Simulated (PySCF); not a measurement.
Computed structure and properties of Ce(NC)3

System: Ce(NC)3 (singlet in the valence; each metal's 4f electrons, 1 of them, lie in its core potential, out of spins and levels); start: template (D3h). Method: PySCF 2.14.0, RKS TPSS, Ce lcecp-1-SVP with ECP47, N def2-SVP, C def2-SVP; non-relativistic Hamiltonian with scalar-relativistic core potentials where named; density fitting; no spin-orbit coupling.

Input of the relaxation:

```python
mol = gto.M(atom='''
Ce    -0.00000     0.00000     0.00000
N      2.42499     0.00001    -0.00000
C      3.60499     0.00001    -0.00000
N     -1.21250     2.10010     0.00000
C     -1.80250     3.12201     0.00000
N     -1.21249    -2.10011    -0.00000
C     -1.80249    -3.12202    -0.00000''',
    basis={'Ce': 'lcecp-1-SVP', 'N': 'def2-SVP', 'C': 'def2-SVP'},
    ecp={'Ce': 'lcecp-1-SVP'},
    charge=0, spin=0)
mf = dft.RKS(mol, xc='TPSS')
mf.grids.atom_grid = (50, 194)  # f atoms: unpruned, at least (60, 302)
mf = mf.density_fit()  # fitting sets: Ce AutoAux, N def2-universal-JKFIT, C def2-universal-JKFIT
mf.conv_tol = 1e-08; mf.max_cycle = 55
mf.kernel(dm0)  # dm0: converged density of the start geometry
# quasi-Newton relaxation in Cartesian coordinates to a largest gradient under 0.00045 Eh/bohr, steps kept in the point group
```

Run from Python with OMP_NUM_THREADS=2; the lines above give its settings. Where DIIS fails, smearing, a level shift and second-order steps follow.
It took 34 s on 2 threads of Arm Neoverse V1, with other jobs on the host, from the converged density of the start.

Course of the relaxation:

| step | energy above end (eV) | largest force component within the symmetry (eV/Å) |
| --- | --- | --- |
| 0 | 0.2186 | 2.885 |
| 1 | 0.0912 | 1.694 |
| 2 | 0.0110 | 0.493 |
| 3 | 0.0000 | 0.034 |
| 4 | 0.0000 | 0.001 |

Relaxed geometry (D3h):

```xyz
7

Ce    0.0000    0.0000    0.0000
N     2.3276    0.0000    0.0000
C     3.5250    0.0000    0.0000
N    -1.1638    2.0157    0.0000
C    -1.7625    3.0527    0.0000
N    -1.1638   -2.0157    0.0000
C    -1.7625   -3.0528    0.0000
```

| contact | Å |
| --- | --- |
| Ce1–N2 (NC) | 2.328 |
| Ce1–N4 (NC) | 2.328 |
| Ce1–N6 (NC) | 2.328 |

On the finer grid (75, 302):

```
HOMO                                                          : -7.22 eV
LUMO                                                          : -3.97 eV
Dipole about the centre of mass                               : 0.00 D
Set of Mulliken populations of Ce1 outside the core potential : s 2.16, p 6.21, d 1.17, f 0.06
D3(BJ) dispersion energy (not in the energies)                : -0.243 eV
```

| atom | Mulliken (e) | Löwdin (e) | spin (e) |
| --- | --- | --- | --- |
| Ce1 | 1.41 | 0.97 | 0.00 |
| N2 | -0.36 | -0.26 | 0.00 |
| C3 | -0.11 | -0.06 | 0.00 |
| N4 | -0.36 | -0.26 | 0.00 |
| C5 | -0.11 | -0.06 | 0.00 |
| N6 | -0.36 | -0.26 | 0.00 |
| C7 | -0.11 | -0.06 | 0.00 |

The 4f levels lie in the core potential and are missing. Their spin isn't counted.

No frequency check is given for this geometry.

Taking off one NC (charge -1, singlet; the rest: singlet) in vacuum, both parts rigid, costs 8.48 eV; the small basis without counterpoise inflates it. Most of it is the attraction of opposite charges; other ways to part are cheaper, and one spin state was tried for the rest.

Rigid scan of NC along the line from its metal:

(distance to N2 (Å), energy (eV)): (2.03, 0.808), (2.13, 0.314), (2.23, 0.069), (2.33, 0.000), (2.43, 0.054), (2.53, 0.191), (2.73, 0.606), (3.03, 1.345), (3.43, 2.255), (3.93, 3.117)

One start shape was tried, so this needn't be the lowest isomer.

An lcecp potential fixes the number of 4f electrons, so in runs with it no electron can move into or out of that shell.
